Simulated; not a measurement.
Family: H-ended C [110] rods of face-fused adamantane cages. Isolated molecules, 0 K electronic values unless said otherwise. Each species was relaxed from one start; no search for lower structures was made at this level. Strings in code marks are SMILES.

Method: PBE-D3(BJ)/def2-SVP.

| species | HOMO (eV) | HOMO–LUMO gap (eV) | vertical ionisation energy (Delta-SCF) (eV) |
|---|---|---|---|
| C10H16 rod of 1 cage `C1C2CC3CC1CC(C2)C3` | -6.50 | 6.91 | 8.95 |
| C30H36 rod of 6 cages `C1C2CC3C4CC56CC78CC9CC%10C%11CC%12%13CC(C2)(C(C14)C5C%12C%107)C3C6C%13C8C%11C9` | -5.58 | 6.08 | 7.34 |
| C38H44 rod of 8 cages | -5.45 | 5.97 | 7.06 |
| C46H52 rod of 10 cages | -5.37 | 5.88 | 6.86 |
